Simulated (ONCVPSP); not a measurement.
PBEsol ONCV dataset for gold (Au), fully relativistic all-electron reference.

Input for ONCVPSP 4.0.1:

```
# ATOM AND REFERENCE CONFIGURATION
# atsym  z   nc   nv     iexc    psfile
  Au 79.00   10    4  -116133      upf
#
#   n    l    f
    1    0    2.00
    2    0    2.00
    2    1    6.00
    3    0    2.00
    3    1    6.00
    3    2   10.00
    4    0    2.00
    4    1    6.00
    4    2   10.00
    4    3   14.00
    5    0    2.00
    5    1    6.00
    5    2   10.00
    6    0    0.75
#
# PSEUDOPOTENTIAL AND OPTIMIZATION
# lmax
    3
#
#   l,   rc,      ep,       ncon, nbas, qcut
    0    1.65    0.00    4    7    6.80
    1    1.10    0.00    4    8    8.40
    2    2.00    0.00    4    8    6.90
    3    1.75    0.34    5    9    7.00
#
# LOCAL POTENTIAL
# lloc, lpopt,  rc(5),   dvloc0
    4    5    0.70    0.00
#
# VANDERBILT-KLEINMAN-BYLANDER PROJECTORs
# l, nproj, debl
    0    3    1.40
    1    2    3.90
    2    1    0.50
    3    2    1.10
#
# MODEL CORE CHARGE
# icmod, fcfact, rcfact
    0    0.00    0.00
#
# LOG DERIVATIVE ANALYSIS
# epsh1, epsh2, depsh
   -6.00    5.00    0.04
#
# OUTPUT GRID
# rlmax, drl
    6.00    0.01
#
# TEST CONFIGURATIONS
# ncnf
    4
# nvcnf
#   n    l    f
    4
    5    0    2.00
    5    1    6.00
    5    2   10.00
    6    0    1.00
#
    4
    5    0    2.00
    5    1    6.00
    5    2   10.00
    6    0    0.00
#
    4
    5    0    2.00
    5    1    6.00
    5    2    9.00
    6    0    0.00
#
    4
    5    0    1.00
    5    1    6.00
    5    2   10.00
    6    0    1.00
#
```

Command:

```bash
oncvpspr.x < Au.dat > Au.out
```

Resulting log (shortened: citation, most of the input echo, consistency checks and plot data are left out):

```
ONCVPSP  (Optimized Norm-Conservinng Vanderbilt PSeudopotential)
relativistic version 4.0.1

#   n    l    f        energy (Ha)
    1    0    2.00    -2.9631044D+03
    2    0    2.00    -5.2245137D+02
    2    1    6.00    -4.3354010D+02    -5.0097152D+02
    3    0    2.00    -1.2334667D+02
    3    1    6.00    -9.8821322D+01    -1.1370003D+02
    3    2   10.00    -7.9622964D+01    -8.2821112D+01
    4    0    2.00    -2.6815559D+01
    4    1    6.00    -1.9133327D+01    -2.2704869D+01
    4    2   10.00    -1.1747726D+01    -1.2412744D+01
    4    3   14.00    -2.9866225D+00    -3.1267115D+00
    5    0    2.00    -4.0491012D+00
    5    1    6.00    -2.1083984D+00    -2.7161367D+00
    5    2   10.00    -3.0627255D-01    -3.6284177D-01
    6    0    0.75    -2.7898516D-01

Reference configufation results
  iterations    28
  all-electron total energy (Ha)   -1.90427518D+04

Begin loop to  construct optimized pseudo wave functions
and semi-local pseudopoentials for all angular momenta

   Wellstate for l =  0  n =  7 kap= -1
     eigenvalue =   1.1210
     asymptotic potential =   1.6210
     half-point radius =  3.4970

Calculating optimized projector #   1

 for l=   0

    Fraction of norm inside rc  0.978712
    Optimizing pswf for qcut=   6.79 a_B^-1,  ecut=  23.08 Ha
    Residual kinetic energy error=  3.68D-05 Ha

    Energy error per electron        Cutoff
         Ha          eV             Ha
         0.01000     0.27211       11.79
         0.00100     0.02721       17.74
         0.00010     0.00272       21.55
         0.00001     0.00027       42.74

Calculating optimized projector #   2

 for l=   0

    Fraction of norm inside rc  0.096229
    Optimizing pswf for qcut=   6.79 a_B^-1,  ecut=  23.08 Ha
    Residual kinetic energy error=  9.40D-05 Ha

    Energy error per electron        Cutoff
         Ha          eV             Ha
         0.01000     0.27211        7.41
         0.00100     0.02721       17.99
         0.00010     0.00272       23.26
         0.00001     0.00027       55.59

Calculating optimized projector #   3

 for l=   0

    Fraction of norm inside rc  0.112957
    Optimizing pswf for qcut=   6.79 a_B^-1,  ecut=  23.08 Ha
    Residual kinetic energy error=  2.26D-04 Ha

    Energy error per electron        Cutoff
         Ha          eV             Ha
         0.01000     0.27211       13.17
         0.00100     0.02721       19.95
         0.00010     0.00272       25.73
         0.00001     0.00027       51.87

   Wellstate for l =  1  n =  7 kap= -2
     eigenvalue =   1.7916
     asymptotic potential =   2.2916
     half-point radius =  3.3273

Calculating optimized projector #   1

 for l=   1

    Fraction of norm inside rc  0.534511
    Optimizing pswf for qcut=   8.41 a_B^-1,  ecut=  35.40 Ha
    Residual kinetic energy error=  2.14D-03 Ha

    Energy error per electron        Cutoff
         Ha          eV             Ha
         0.01000     0.27211       29.15
         0.00100     0.02721       51.85
         0.00010     0.00272      153.35
         0.00001     0.00027      178.41

Calculating optimized projector #   2

 for l=   1

    Fraction of norm inside rc  0.044518
    Optimizing pswf for qcut=   8.41 a_B^-1,  ecut=  35.40 Ha
    Residual kinetic energy error=  6.55D-04 Ha

    Energy error per electron        Cutoff
         Ha          eV             Ha
         0.01000     0.27211       23.19
         0.00100     0.02721       33.69
         0.00010     0.00272       88.94
         0.00001     0.00027      216.46

   Wellstate for l =  1  n =  7 kap=  1
     eigenvalue =   1.1839

Calculating optimized projector #   1

 for l=   1

    Fraction of norm inside rc  0.649312
    Optimizing pswf for qcut=   8.41 a_B^-1,  ecut=  35.40 Ha
    Residual kinetic energy error=  3.65D-03 Ha

    Energy error per electron        Cutoff
         Ha          eV             Ha
         0.01000     0.27211       30.36
         0.00100     0.02721       89.12
         0.00010     0.00272      165.73
         0.00001     0.00027      215.74

Calculating optimized projector #   2

 for l=   1

    Fraction of norm inside rc  0.042442
    Optimizing pswf for qcut=   8.41 a_B^-1,  ecut=  35.40 Ha
    Residual kinetic energy error=  1.17D-03 Ha

    Energy error per electron        Cutoff
         Ha          eV             Ha
         0.01000     0.27211       23.43
         0.00100     0.02721       36.09
         0.00010     0.00272       71.06
         0.00001     0.00027      157.24

Calculating optimized projector #   1

 for l=   2

    Fraction of norm inside rc  0.750879
    Optimizing pswf for qcut=   6.91 a_B^-1,  ecut=  23.86 Ha
    Residual kinetic energy error=  7.53D-06 Ha

    Energy error per electron        Cutoff
         Ha          eV             Ha
         0.01000     0.27211       14.38
         0.00100     0.02721       18.14
         0.00010     0.00272       20.96
         0.00001     0.00027       23.74

Calculating optimized projector #   1

 for l=   2

    Fraction of norm inside rc  0.787878
    Optimizing pswf for qcut=   6.91 a_B^-1,  ecut=  23.86 Ha
    Residual kinetic energy error=  1.12D-05 Ha

    Energy error per electron        Cutoff
         Ha          eV             Ha
         0.01000     0.27211       14.96
         0.00100     0.02721       18.54
         0.00010     0.00272       21.30
         0.00001     0.00027       24.27

   Wellstate for l =  3  n =  5 kap= -4
     eigenvalue =   0.3400
     asymptotic potential =   0.8400
     half-point radius =  7.9129

   Wellstate for l =  3  n =  6 kap= -4
     eigenvalue =   1.4400
     asymptotic potential =   1.9400
     half-point radius =  4.5164

Calculating optimized projector #   1

 for l=   3

    Fraction of norm inside rc  0.005515
    Optimizing pswf for qcut=   7.00 a_B^-1,  ecut=  24.47 Ha
    Residual kinetic energy error=  7.03D-06 Ha

    Energy error per electron        Cutoff
         Ha          eV             Ha
         0.01000     0.27211        2.19
         0.00100     0.02721        8.08
         0.00010     0.00272       16.31
         0.00001     0.00027       23.37

Calculating optimized projector #   2

 for l=   3

    Fraction of norm inside rc  0.155394
    Optimizing pswf for qcut=   7.00 a_B^-1,  ecut=  24.47 Ha
    Residual kinetic energy error=  2.95D-03 Ha

    Energy error per electron        Cutoff
         Ha          eV             Ha
         0.01000     0.27211       18.30
         0.00100     0.02721       31.27
         0.00010     0.00272      119.00
         0.00001     0.00027      136.89

   Wellstate for l =  3  n =  5 kap=  3
     eigenvalue =   0.3400

   Wellstate for l =  3  n =  6 kap=  3
     eigenvalue =   1.4399

Calculating optimized projector #   1

 for l=   3

    Fraction of norm inside rc  0.005624
    Optimizing pswf for qcut=   7.00 a_B^-1,  ecut=  24.47 Ha
    Residual kinetic energy error=  6.39D-06 Ha

    Energy error per electron        Cutoff
         Ha          eV             Ha
         0.01000     0.27211        2.24
         0.00100     0.02721        8.20
         0.00010     0.00272       16.24
         0.00001     0.00027       23.11

Calculating optimized projector #   2

 for l=   3

    Fraction of norm inside rc  0.158855
    Optimizing pswf for qcut=   7.00 a_B^-1,  ecut=  24.47 Ha
    Residual kinetic energy error=  2.33D-03 Ha

    Energy error per electron        Cutoff
         Ha          eV             Ha
         0.01000     0.27211       17.64
         0.00100     0.02721       28.96
         0.00010     0.00272      114.67
         0.00001     0.00027      135.04

Construct Vanderbilt / Kleinmman-Bylander projectors

B matrix Hermiticity error, ll=  0  kap= -1
   1   2    6.6956D-04
   1   3   -9.5107D-04
   2   3    9.1709D-05

  Orthonormal projector coefficients  4.1652E+01  8.8521E+00  1.5264E+00

B matrix Hermiticity error, ll=  1  kap= -2
   1   2   -6.5757D-04

  Orthonormal projector coefficients  2.6909E+01  2.9840E+00

B matrix Hermiticity error, ll=  1  kap=  1
   1   2   -8.4094D-04

  Orthonormal projector coefficients  2.8975E+01  3.8185E+00

B matrix Hermiticity error, ll=  3  kap= -4
   1   2    8.9635D-06

  Orthonormal projector coefficients  3.9317E+01  3.3557E+00

B matrix Hermiticity error, ll=  3  kap=  3
   1   2    8.9870D-06

  Orthonormal projector coefficients  3.0038E+01  3.4993E+00

 Orthonormal scalar projector coefficients, l =  1
  2.7381E+01  3.2152E+00  2.5563E-01  7.7919E-03

 Orthonormal spin-orbit projector coefficients, l =  1
 -4.6396E+00  2.1109E+00  6.9827E-01 -1.0257E-01

 Orthonormal scalar projector coefficients, l =  2
  1.0787E+01  2.7495E-03

 Orthonormal spin-orbit projector coefficients, l =  2
 -2.6286E-01  7.5218E-02

 Orthonormal scalar projector coefficients, l =  3
  3.5327E+01  3.4251E+00  5.2683E-03  4.3712E-04

 Orthonormal spin-orbit projector coefficients, l =  3
  2.7064E+00 -9.6111E-02  1.0939E-02 -1.0882E-02

Pseudoatom total energy -136.552114

Diagnostic tests using Vanderbilt-Kleinman-Bylander pseudopotentials
  relativistic with J = L +/- 1/2 projectors

   l  kap   rcore       rmatch      e in        delta e    norm test   slope test

   0  -1   1.6524667   1.7026392  -4.0491012   0.0000078   1.0003012   1.0002757
   0  -1   1.6524667   1.7026392  -0.2789852   0.0000043   1.0000457   1.0000333
   0  -1   1.6524667   1.7026392   1.1210148   0.0000383   1.0002875   1.0002875

   1  -2   1.1001959   1.1336002  -2.1083984  -0.0000821   1.0001672   1.0002401
   1   1   1.1001959   1.1336002  -2.7161367  -0.0000164   1.0002334   1.0002392
   1  -2   1.1001959   1.1336002   1.7916016  -0.0014520   1.0118204   1.0118204
   1   1   1.1001959   1.1336002   1.7172388  -0.0000278   1.0009666   1.0009666

   2  -3   2.0010968   2.0618544  -0.3062725  -0.0000032   0.9999966   1.0000129
   2   2   2.0010968   2.0618544  -0.3628418   0.0000002   1.0000007   0.9999971

   3  -4   1.7543350   1.8076004   0.3400000   0.0000179   1.0001029   1.0001029
   3   3   1.7543350   1.8076004   0.3399108   0.0000287   1.0001028   1.0001028
   3  -4   1.7543350   1.8076004   1.4400000   0.0000293   1.0001560   1.0001560
   3   3   1.7543350   1.8076004   1.4369176   0.0000355   1.0001568   1.0001568

Diagnostic tests using Vanderbilt-Kleinman-Bylander pseudopotentials
  relativistic with scalar and spin-orbit non-local projectors

   l  kap   rcore       rmatch      e in        delta e    norm test   slope test

   0  -1   1.6524667   1.7026392  -4.0491012   0.0000078   1.0003012   1.0002757
   0  -1   1.6524667   1.7026392  -0.2789852   0.0000043   1.0000457   1.0000333
   0  -1   1.6524667   1.7026392   1.1210148   0.0000383   1.0002875   1.0002875

   1  -2   1.1001959   1.1336002  -2.1083984  -0.0000971   1.0001683   1.0002253
   1   1   1.1001959   1.1336002  -2.7161367  -0.0000355   1.0002350   1.0002304
   1  -2   1.1001959   1.1336002   1.7916016  -0.0014561   1.0117260   1.0117260
   1   1   1.1001959   1.1336002   1.7172388  -0.0000611   1.0009638   1.0009638

   2  -3   2.0010968   2.0618544  -0.3062725  -0.0006057   1.0003836   0.9991940
   2   2   2.0010968   2.0618544  -0.3628418  -0.0006722   1.0004594   0.9993459

   3  -4   1.7543350   1.8076004   0.3400000  -0.0006431   1.0002118   1.0002118
   3   3   1.7543350   1.8076004   0.3399108  -0.0006373   1.0002146   1.0002146
   3  -4   1.7543350   1.8076004   1.4400000  -0.0009273   1.0003173   1.0003173
   3   3   1.7543350   1.8076004   1.4369176  -0.0009341   1.0003234   1.0003234

Ghost test for J = L + 1/2

 Testing for bound ghosts
   n   l    E NL Schr. Eq   E Basis Diag.   E Cutoff

       0                       -8.132169     97.21  WARNING - GHOST(-)
   1   0       -4.049093       -4.049079     97.21
   2   0       -0.278981       -0.244921     97.21

   2   1       -2.108481       -2.107147    249.86

   3   2       -0.306276       -0.305584     64.61

 Testing for highly-localized positive-energy ghosts
       l    <radius>/rc     E Basis Diag.   E Cutoff

       1        0.274952        1.915479    249.86  WARNING - GHOST(+)

       3        0.794912       72.624918    159.10  WARNING - GHOST(+)

       3        0.946015      120.850054    159.10  WARNING - GHOST(+)

Ghost test for J = L - 1/2

 Testing for bound ghosts
   n   l    E NL Schr. Eq   E Basis Diag.   E Cutoff

       0                       -8.132169     97.21  WARNING - GHOST(-)
   1   0       -4.049093       -4.049079     97.21
   2   0       -0.278981       -0.244921     97.21

   2   1       -2.716153       -2.715782    249.86

   3   2       -0.362842       -0.362423     64.61

 Testing for highly-localized positive-energy ghosts
       l    <radius>/rc     E Basis Diag.   E Cutoff

       1        0.328042        5.973872    249.86  WARNING - GHOST(+)

       3        0.950754       71.945842    159.10  WARNING - GHOST(+)

Test configuration 0

   n   l kap    f        eae           eps        diff
   1   0  -1  2.0000-2963.10436643
   2   0  -1  2.0000 -522.45136908
   2   1  -2  4.0000 -433.54010137
   2   1   1  2.0000 -500.97151966
   3   0  -1  2.0000 -123.34667080
   3   1  -2  4.0000  -98.82132164
   3   1   1  2.0000 -113.70002913
   3   2  -3  6.0000  -79.62296434
   3   2   2  4.0000  -82.82111214
   4   0  -1  2.0000  -26.81555929
   4   1  -2  4.0000  -19.13332722
   4   1   1  2.0000  -22.70486940
   4   2  -3  6.0000  -11.74772556
   4   2   2  4.0000  -12.41274401
   4   3  -4  8.0000   -2.98662254
   4   3   3  6.0000   -3.12671150
   5   0  -1  2.0000   -4.04910116   -4.04909339    7.77E-06
   5   1  -2  4.0000   -2.10839841   -2.10848051   -8.21E-05
   5   1   1  2.0000   -2.71613674   -2.71615316   -1.64E-05
   5   2  -3  6.0000   -0.30627255   -0.30627579   -3.24E-06
   5   2   2  4.0000   -0.36284177   -0.36284154    2.35E-07
   6   0  -1  0.7500   -0.27898516   -0.27898089    4.27E-06

    Total energies and differences
      AE_ref= -1.90427518E+04  AE_tst= -1.90427518E+04  dif=  0.00E+00
      PS_ref= -1.36552114E+02  PS_tst= -1.36552114E+02  dif=  1.42E-13
      PSP excitation error= -1.42E-13

Test configuration 1

   n   l kap    f        eae           eps        diff
   1   0  -1  2.0000-2963.03066735
   2   0  -1  2.0000 -522.37842660
   2   1  -2  4.0000 -433.46715684
   2   1   1  2.0000 -500.89851892
   3   0  -1  2.0000 -123.27356554
   3   1  -2  4.0000  -98.74821191
   3   1   1  2.0000 -113.62693115
   3   2  -3  6.0000  -79.54992129
   3   2   2  4.0000  -82.74807699
   4   0  -1  2.0000  -26.74233135
   4   1  -2  4.0000  -19.06009830
   4   1   1  2.0000  -22.63164466
   4   2  -3  6.0000  -11.67451477
   4   2   2  4.0000  -12.33953380
   4   3  -4  8.0000   -2.91338015
   4   3   3  6.0000   -3.05347279
   5   0  -1  2.0000   -3.97538440   -3.97505146    3.33E-04
   5   1  -2  4.0000   -2.03408260   -2.03410846   -2.59E-05
   5   1   1  2.0000   -2.64215242   -2.64202744    1.25E-04
   5   2  -3  6.0000   -0.23279144   -0.23280777   -1.63E-05
   5   2   2  4.0000   -0.28901057   -0.28900939    1.18E-06
   6   0  -1  1.0000   -0.21382403   -0.21380847    1.56E-05

    Total energies and differences
      AE_ref= -1.90427518E+04  AE_tst= -1.90428133E+04  dif= -6.16E-02
      PS_ref= -1.36552114E+02  PS_tst= -1.36613665E+02  dif= -6.16E-02
      PSP excitation error= -2.93E-06

Test configuration 2

   n   l kap    f        eae           eps        diff
   1   0  -1  2.0000-2963.34347222
   2   0  -1  2.0000 -522.68775276
   2   1  -2  4.0000 -433.77649285
   2   1   1  2.0000 -501.20811640
   3   0  -1  2.0000 -123.58353857
   3   1  -2  4.0000  -99.05820259
   3   1   1  2.0000 -113.93687683
   3   2  -3  6.0000  -79.85962262
   3   2   2  4.0000  -83.05774561
   4   0  -1  2.0000  -27.05279710
   4   1  -2  4.0000  -19.37055825
   4   1   1  2.0000  -22.94209514
   4   2  -3  6.0000  -11.98488474
   4   2   2  4.0000  -12.64990485
   4   3  -4  8.0000   -3.22386015
   4   3   3  6.0000   -3.36393986
   5   0  -1  2.0000   -4.28766525   -4.28886046   -1.20E-03
   5   1  -2  4.0000   -2.34863694   -2.34894258   -3.06E-04
   5   1   1  2.0000   -2.95546992   -2.95601476   -5.45E-04
   5   2  -3  6.0000   -0.54235592   -0.54232702    2.89E-05
   5   2   2  4.0000   -0.60014963   -0.60016516   -1.55E-05
   6   0  -1  0.0000   -0.48641070   -0.48641070    0.00E+00

    Total energies and differences
      AE_ref= -1.90427518E+04  AE_tst= -1.90424658E+04  dif=  2.86E-01
      PS_ref= -1.36552114E+02  PS_tst= -1.36266087E+02  dif=  2.86E-01
      PSP excitation error= -1.87E-05

Test configuration 3

   n   l kap    f        eae           eps        diff
   1   0  -1  2.0000-2963.83035414
   2   0  -1  2.0000 -523.17605961
   2   1  -2  4.0000 -434.26478608
   2   1   1  2.0000 -501.69632071
   3   0  -1  2.0000 -124.07081162
   3   1  -2  4.0000  -99.54544733
   3   1   1  2.0000 -114.42420111
   3   2  -3  6.0000  -80.34711276
   3   2   2  4.0000  -83.54527546
   4   0  -1  2.0000  -27.53946857
   4   1  -2  4.0000  -19.85717790
   4   1   1  2.0000  -23.42876966
   4   2  -3  6.0000  -12.47150322
   4   2   2  4.0000  -13.13654481
   4   3  -4  8.0000   -3.71010259
   4   3   3  6.0000   -3.85022361
   5   0  -1  2.0000   -4.76915868   -4.76950425   -3.46E-04
   5   1  -2  4.0000   -2.82225417   -2.82217198    8.22E-05
   5   1   1  2.0000   -3.43379807   -3.43374344    5.46E-05
   5   2  -3  5.4000   -0.98068509   -0.98045788    2.27E-04
   5   2   2  3.6000   -1.04359220   -1.04331498    2.77E-04
   6   0  -1  0.0000   -0.83618563   -0.83618563    0.00E+00

    Total energies and differences
      AE_ref= -1.90427518E+04  AE_tst= -1.90416845E+04  dif=  1.07E+00
      PS_ref= -1.36552114E+02  PS_tst= -1.35484936E+02  dif=  1.07E+00
      PSP excitation error=  9.15E-05

Test configuration 4

   n   l kap    f        eae           eps        diff
   1   0  -1  2.0000-2963.66339835
   2   0  -1  2.0000 -522.97799818
   2   1  -2  4.0000 -434.06708560
   2   1   1  2.0000 -501.50147082
   3   0  -1  2.0000 -123.86534417
   3   1  -2  4.0000  -99.33988507
   3   1   1  2.0000 -114.21925133
   3   2  -3  6.0000  -80.14096828
   3   2   2  4.0000  -83.33928343
   4   0  -1  2.0000  -27.33269124
   4   1  -2  4.0000  -19.64954081
   4   1   1  2.0000  -23.22181937
   4   2  -3  6.0000  -12.26194537
   4   2   2  4.0000  -12.92745545
   4   3  -4  8.0000   -3.49477961
   4   3   3  6.0000   -3.63540053
   5   0  -1  1.0000   -4.50135214   -4.53217648   -3.08E-02
   5   1  -2  4.0000   -2.53137308   -2.53758180   -6.21E-03
   5   1   1  2.0000   -3.15570901   -3.16729778   -1.16E-02
   5   2  -3  6.0000   -0.66509572   -0.66406689    1.03E-03
   5   2   2  4.0000   -0.72978697   -0.72869936    1.09E-03
   6   0  -1  1.0000   -0.53490172   -0.53619614   -1.29E-03

    Total energies and differences
      AE_ref= -1.90427518E+04  AE_tst= -1.90385825E+04  dif=  4.17E+00
      PS_ref= -1.36552114E+02  PS_tst= -1.32367114E+02  dif=  4.19E+00
      PSP excitation error= -1.57E-02
```

Note: ghosts flagged at negative energy: s at -221.3 eV; GHOST(+) flagged for p3/2 at 52.1 eV, p1/2 at 162.6 eV. A true bound ghost makes a file unfit for plane-wave use.

The run took about 11 s on one core of a shared server CPU.
